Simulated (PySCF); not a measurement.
Excitations are Tamm–Dancoff values on a coarser integration grid. The basis has no diffuse functions, so Rydberg states are missing or too high.

Cartesian coordinates (Å):
SMILES: [SiH3][SiH2][Si]1=[SiH][SiH2]1
```xyz
13

Si    -1.9596    -1.4128    -1.6157
Si    -1.8333     0.3721    -0.1062
Si     0.4093     0.7024     0.4251
Si     2.0768     0.3560     1.6923
Si     2.5100     1.2875    -0.3357
H     -1.1296    -1.1008    -2.8074
H     -1.4382    -2.6418    -0.9656
H     -3.3624    -1.6478    -2.0505
H     -2.3771     1.6162    -0.7163
H     -2.5835     0.0771     1.1442
H      2.6132    -0.1518     2.9854
H      3.2082     0.5224    -1.4083
H      2.8900     2.7203    -0.4904
```
Charge 0, multiplicity 1.

Problem. Predict the total energy, T1 excitation (TDA), HOMO, S1 excitation (TDA) and brightest of the four lowest singlets (TDA) from PBE-D3(BJ)/def2-TZVP // r2SCAN-D4/def2-TZVP run with PySCF 2.14.0.

Solution. 
* **total energy**: -39497.43 eV
* **T1 excitation (TDA)**: 1.93 eV
* **HOMO**: -5.27 eV
* **S1 excitation (TDA)**: 3.33 eV
* **brightest of the four lowest singlets (TDA)**: 3.33 eV
